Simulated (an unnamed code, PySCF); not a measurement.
C$_{3}$H$_{12}$GeO$_{2}$Si (SMILES C[Si](O)(O)C[CH2][GeH3]), singlet, geometry from GFN2-xTB. Base run: CASSCF(4,4)/STO-3G run with PySCF.

PySCF was given this input:
```python
from pyscf import gto, scf, mcscf
import numpy

mol = gto.M(
    atom='''
Si   -1.89473962   -0.02203579    0.67644499
C    -2.89664107   -1.44803951    1.43752297
O    -2.56915808    0.54669086   -0.68833574
O    -1.86639652    1.26507725    1.69502796
C    -0.14377638   -0.58944972    0.19599634
C     0.68058907    0.54115768   -0.41621812
Ge    2.50250196   -0.04914119   -0.87730049
H    -3.10073202   -2.22027852    0.70416242
H    -3.85253033   -1.09244731    1.81134960
H    -2.37646063   -1.91777162    2.26646983
H    -3.23754419    1.22512430   -0.63567432
H    -1.50916328    1.17752922    2.57331223
H     0.37853604   -0.98365512    1.07133186
H    -0.20281119   -1.41186358   -0.51771665
H     0.17873502    0.91041367   -1.31088326
H     0.73576199    1.38092318    0.27874616
H     3.23426321   -0.55159871    0.33164581
H     2.48988548   -1.18444997   -1.85278869
H     3.35175925    1.03293839   -1.47391427
''',
    basis='sto-3g',
    verbose=3,
)

mf = scf.RHF(mol)
mf.kernel()
mc = mcscf.CASSCF(mf, 4, 4)
mc.fix_spin_(ss=0.0)
mc.kernel()
occ = numpy.linalg.eigvalsh(mc.fcisolver.make_rdm1(mc.ci, mc.ncas, mc.nelecas))[::-1]
ss = mc.fcisolver.spin_square(mc.ci, mc.ncas, mc.nelecas)[0]
print('natural occupations', occ.round(4), ' <S^2>', round(ss, 4))
```

Programs used: unnamed code, PySCF; a row that names a program was run with it.

The base run was repeated with changes; each row names its change, and settings that it needs were set with it.

```tsv
change	ΔE vs base (kcal/mol)	natural occupations	<S^2> of the state	outcome
base	0.000	1.98 1.98 0.02 0.02	0.00	converged
start = MP2 natural orbitals	-0.271	1.98 1.98 0.02 0.02	0.00	converged
code = unnamed; correction = SC-NEVPT2, all electrons	-175.1	-	-	converged
active space = 2 electrons, 4 orbitals	7.07	1.98 0.02 0.00 0.00	0.00	converged
state_average = 2 states	-	-	-	not converged
active space = 8 electrons, 6 orbitals	-	-	-	not converged
active space = 4 electrons, 6 orbitals	-0.561	1.98 1.98 0.02 0.01 0.00 0.00	0.00	converged
active space = 6 electrons, 4 orbitals	7.49	2.00 2.00 1.98 0.02	0.00	converged
fix_spin_ = off	0.000	1.98 1.98 0.02 0.02	0.00	converged
correction = SC-NEVPT2	-175.1	1.98 1.98 0.02 0.02	0.00	converged
active space = 8 electrons, 9 orbitals	…	…	0.00	converged
```

Q: Complete the blanks.

A: 
- active space = 8 electrons, 9 orbitals, ΔE vs base (kcal/mol): -25.34
- active space = 8 electrons, 9 orbitals, natural occupations: 1.99 1.98 1.98 1.98 0.03 0.02 0.02 0.01 0.00

Active orbitals are taken around the Fermi level unless the row says otherwise; CASSCF can end in different local minima, and two programs can end on different orbitals. State-averaged rows give the lowest state.
